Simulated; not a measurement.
Reaction (formal exchange of groups at the Al–C bond): `B[O][AlH][CH3]` + BH₃ → `B[O][AlH][BH2]` + CH₄

Program: an electronic-structure code. Geometries: PBE0-D4/def2-TZVP. ΔE: electronic, gas phase. CCSD(T)/CBS adds triple-zeta CCSD(T) − MP2 to the extrapolated MP2 energy (def2 sets, frozen cores). This one scheme is used for every species. Functionals use def2-TZVPP. One conformer a species, not always the lowest.

(1) Is it downhill or uphill in electronic energy at CCSD(T)/CBS, and by how much? (Best estimate.)

(2) What do these levels give: revPBE-D4, PBE0-D4, r2SCANh-D4, BHLYP-D4, LC-ωPBE, HF/def2-SVP, CCSD/def2-SVP, HF/def2-QZVPP, SCS-MP2/def2-QZVPP, HF/CBS(def2), MP2/CBS(def2), CCSD/CBS(def2)? (An estimate is asked.)

Largest T1 diagnostic among the species: 0.014.

## Answers

(1) Computed: Uphill: ΔE = +23.9 kJ/mol.

(2) Computed: revPBE-D4 17.1, PBE0-D4 18.8, r2SCANh-D4 24.0, BHLYP-D4 25.2, LC-ωPBE 21.6, HF/def2-SVP 21.5, CCSD/def2-SVP 17.6, HF/def2-QZVPP 24.9, SCS-MP2/def2-QZVPP 29.1, HF/CBS(def2) 25.0, MP2/CBS(def2) 31.8, CCSD/CBS(def2) 23.5 kJ/mol.

At CCSD(T), def2-SVP lies −6.4 kJ/mol from the extrapolated value and def2-TZVPP −0.6 kJ/mol. From BLYP to BHLYP (50 % exact exchange), in def2-TZVPP and without D4, ΔE moves by +4.3 kJ/mol.

Wall-clock times of runs on species here (4 to 10 atoms): CCSD(T)/def2-SVP single point (4 runs), 0.2 to 3.1 s each; PBE0-D4/def2-TZVP vibrational analysis (4 runs), 1.7 s to 2.2 min each. They ran on 2 threads of Arm Neoverse V1 or Arm Neoverse V2 (where recorded). Some hosts were shared with other jobs. The program was a development build.
